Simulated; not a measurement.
Values are calculated unless marked as measured or tabulated.
Task: Coulomb parameter of the 3d shell of the nickel ion Ni2+ in the model configuration [Ar] 3d7 4p1, as a second difference U = [E(n + 0.25) + E(n - 0.25) - 2 E(n)] / (0.25)^2 with all orbitals relaxed. "Bare": the charge of the atom changes with n. "Screened": the 4p shell takes up the change at fixed total charge, which measures U(3d,3d) + U(4p,4p) - 2 U(3d,4p). Code: a radial shooting solver on a logarithmic mesh with Libxc functionals. Model: scalar-relativistic Kohn-Sham, BLYP, spin-unpolarised, spherical densities, finite nucleus; Fermi nuclear charge, rms radius 3.7757 fm. Estimate both.

Result: U(bare) = 18.444 eV, U(screened by 4p) = 6.130 eV, against the Slater integral F0(3d,3d) = 27.757 eV with frozen orbitals.

Run times: 5 timed runs behind this took 0.06 to 0.07 s of wall time each (median 0.07 s), on one thread (processor not recorded).
